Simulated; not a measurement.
Reactions of `CO[SiH](N)S`.

Isolated molecules relaxed with PBE0-D4/def2-TZVP; ΔE leaves out vibrations. CCSD(T)/CBS adds triple-zeta CCSD(T) − MP2 to the extrapolated MP2 energy (def2 sets, frozen cores). This one scheme is used for every species. def2 core potentials past Kr. For Br, Ge, I outer-core shells are correlated without core-valence functions, which leaves a few kJ/mol of doubt a bond. Scalar relativity is left out up to krypton. Each species was taken in one conformer, which may not be the lowest.

```tsv
reaction	CCSD/CBS(def2) (kJ/mol)	MP2/CBS(def2) (kJ/mol)	HF/CBS(def2) (kJ/mol)
`CO[SiH](N)S` + `O=CN[SiH3]` → `CN([SiH3])C=O` + `N[SiH](O)S`	-22	-28	-10
`CO[SiH](N)S` + HCl → `CO[SiH](N)Cl` + H₂S	-46	-45	-56
`CO[SiH](N)S` + `OC(O)I` → `N[SiH](S)I` + `COC(O)O`	-16	-16	-23
`CO[SiH](N)S` + CH₄ → `CO[SiH](C)S` + NH₃	64	64	74
`CO[SiH](N)S` → `CON` + `[SiH]S`	554	585	556
`CO[SiH](N)S` + `[SH][AlH][Br]` → `CO[SiH](N)Br` + `[SH][AlH][SH]`	10	10	13
`CO[SiH](N)S` → CH₃OH + `N[Si]S`	230	243	233
`CO[SiH](N)S` + NH₃ → `CO[SiH](N)N` + H₂S	-4	2	-13
`CO[SiH](N)S` → `N[SiH2]S` + `C=O`	222	232	199
`CO[SiH](N)S` + `C[NH][GeH2][F]` → `CO[SiH](F)S` + `C[NH][GeH2][NH2]`	-16	-14	-13
```

Problem. Give the CCSD(T)/CBS values in the same order. (An estimate is asked.)

Solution. The program gave: -24, -44, -15, 62, 551, 10, 228, -1, 222, -15 kJ/mol.

Largest T1 diagnostic: 0.016, for `[SiH]S`.

Wall-clock times of runs on species here (2 to 13 atoms): PBE0-D4/def2-TZVP relaxation (26 runs), 0.6 to 87 s each on 2 to 4 threads, plus one NVIDIA H100 GPU for 3 of the runs; PBE0-D4/def2-TZVP vibrational analysis (23 runs), 1.5 s to 2.7 min each on 2 to 4 threads. They ran on various AMD EPYC, Arm Neoverse and Intel Xeon processors (where recorded). Some hosts and some GPUs were shared, and the program was a development build.
